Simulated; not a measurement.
```yaml
crystal:
  periodic: [false, false, false]
  atoms:
    - {symbol: C, position_ang: [-1.725146, -1.643807, -0.354253]}
    - {symbol: Zn, position_ang: [-0.007900, -0.941828, 0.228829]}
    - {symbol: Te, position_ang: [2.321218, -0.495531, 1.141767]}
    - {symbol: Ge, position_ang: [1.673331, 1.781304, 0.296849]}
    - {symbol: F, position_ang: [0.037702, 1.436918, -0.337912]}
    - {symbol: H, position_ang: [-1.600076, -2.580618, -0.900348]}
    - {symbol: H, position_ang: [-2.375083, -1.827183, 0.503692]}
    - {symbol: H, position_ang: [-2.207773, -0.915591, -1.008853]}
    - {symbol: H, position_ang: [1.441296, 2.873332, 1.352758]}
    - {symbol: H, position_ang: [2.442431, 2.312994, -0.922529]}
basis:
  gaussian: {orbitals: def2-TZVP}
hamiltonian: {xc: {name: HF}}
correlation: {method: ccsd_t}
accuracy: high
```

```sh
$ dft run in.yaml --threads 2 --pin off --events-out ev --progress --plain --max-ram 22528MiB --backend cuda --devices 0, --max-vram 18GiB
```

Shortened log:

```
Functional definition: HF
4340 factors; integrals over basis functions are off by at most 4.0e-8 eV
mean field evaluation 1: about -115931.5375 eV, gradient 4.0e1 eV
mean field evaluation 2: about -115931.7887 eV, gradient 4.1e1 eV
mean field evaluation 4: about -115935.4432 eV, gradient 5.0e0 eV
mean field evaluation 8: about -115935.5121 eV, gradient 7.9e-1 eV
mean field evaluation 16: about -115935.5138 eV, gradient 1.2e-6 eV
mean field -115935.51377656 eV, -4260.5515473749 hartree, gradient 3.7e-8 eV, S^2 0.000000; 0 other end points of the search recorded, 0 dependent functions left out
20 core orbitals not correlated, not the lowest: weight in the atoms' cores, before any rotation towards them, 1.000 or more for the frozen orbitals, at most 0.000 for the correlated occupied ones
reference -115935.51377656 eV, -4260.5515473749 hartree; 33, 33 occupied and 185, 185 virtual orbitals, 4340 factors
second order -49.18434349 eV of doubles, -0.00000000 eV of singles
cycle   1  -44.93445667 eV  change     4.2e0 eV  update   1.8e-1
cycle   2  -46.62655397 eV  change    -1.7e0 eV  update   7.7e-2
cycle   3  -46.93968919 eV  change   -3.1e-1 eV  update   2.9e-2
cycle   4  -46.88571524 eV  change    5.4e-2 eV  update   9.4e-3
cycle   5  -46.86385443 eV  change    2.2e-2 eV  update   3.6e-3
cycle   6  -46.86716728 eV  change   -3.3e-3 eV  update   1.4e-3
cycle   7  -46.86794903 eV  change   -7.8e-4 eV  update   5.8e-4
cycle   8  -46.86706074 eV  change    8.9e-4 eV  update   2.1e-4
cycle   9  -46.86708888 eV  change   -2.8e-5 eV  update   6.7e-5
cycle  10  -46.86726469 eV  change   -1.8e-4 eV  update   3.1e-5
cycle  11  -46.86718471 eV  change    8.0e-5 eV  update   1.2e-5
cycle  12  -46.86717882 eV  change    5.9e-6 eV  update   4.4e-6
cycle  13  -46.86718786 eV  change   -9.0e-6 eV  update   1.6e-6
cycle  14  -46.86718242 eV  change    5.4e-6 eV  update   6.2e-7
cycle  15  -46.86718374 eV  change   -1.3e-6 eV  update   2.8e-7
cycle  16  -46.86719926 eV  change   -1.6e-5 eV  update   6.5e-7
cycle  17  -46.86720214 eV  change   -2.9e-6 eV  update   1.9e-7
cycle  18  -46.86720258 eV  change   -4.4e-7 eV  update   7.3e-8
cycle  19  -46.86720264 eV  change   -5.7e-8 eV  update   2.5e-8
cycle  20  -46.86720263 eV  change    4.9e-9 eV  update   9.9e-9
cycle  21  -46.86720261 eV  change    2.0e-8 eV  update   3.7e-9
cycle  22  -46.86720262 eV  change   -4.3e-9 eV  update   1.4e-9
perturbative correction -1.30672485 eV, -0.0480212526 hartree
Total energy: -115983.68770403 eV, -4262.3219065559 hartree
```

It took 28 s on 2 threads of an AMD EPYC 7R13 on a shared host and a share of an NVIDIA H100 80 GB, with 1.6 GiB of host memory at the peak.
